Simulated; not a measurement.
Values are calculated unless marked as measured or tabulated.
The dubnium ion Db+, configuration [Rn] 5f14 6d1 7s2 7p1 (not the ground configuration). Level of theory: scalar-relativistic Kohn-Sham, PBE, spin-unpolarised, spherical densities, point nucleus (a radial shooting solver on a logarithmic mesh with Libxc functionals).

Unscreened Slater integrals over Kohn-Sham orbitals (hartree).

\begin{tabular}{lr}
integral & value \\ \hline
F0(7p,7p) & 0.23028 \\
F2(7p,7p) & 0.12649 \\
F0(7p,6d) & 0.27485 \\
F2(7p,6d) & 0.10496 \\
G1(7p,6d) & 0.064256 \\
G3(7p,6d) & 0.048106 \\
F0(7p,7s) & 0.26150 \\
G1(7p,7s) & 0.13720 \\
F0(7p,5f) & 0.29891 \\
F2(7p,5f) & 0.042582 \\
G2(7p,5f) & 0.010518 \\
G4(7p,5f) & 0.0093967 \\
F0(6d,6d) & 0.41480 \\
F2(6d,6d) & 0.21770 \\
F4(6d,6d) & 0.14394 \\
F0(6d,7s) & 0.35383 \\
G2(6d,7s) & 0.13701 \\
F0(6d,5f) & 0.52404 \\
F2(6d,5f) & 0.15094 \\
F4(6d,5f) & 0.075060 \\
G1(6d,5f) & 0.064221 \\
G3(6d,5f) & 0.052275 \\
G5(6d,5f) & 0.040583 \\
F0(7s,7s) & 0.32085 \\
F0(7s,5f) & 0.40752 \\
G3(7s,5f) & 0.019728 \\
F0(5f,5f) & 1.0131 \\
F2(5f,5f) & 0.50801 \\
F4(5f,5f) & 0.33451 \\
F6(5f,5f) & 0.24682 \\
\end{tabular}

Derived for the open shells (J is the average intra-shell exchange parameter used in DFT+U). 6d: Racah B = F2/49 - 5 F4/441 = 0.002811 hartree, C = 35 F4/441 = 0.01142 hartree, C/B = 4.06, F4/F2 = 0.661, J = (F2 + F4)/14 = 0.02583 hartree. 7p: J = F2/5 = 0.02530 hartree.

Timing: the calculation behind this took 0.3 s of wall time on one thread (processor not recorded).
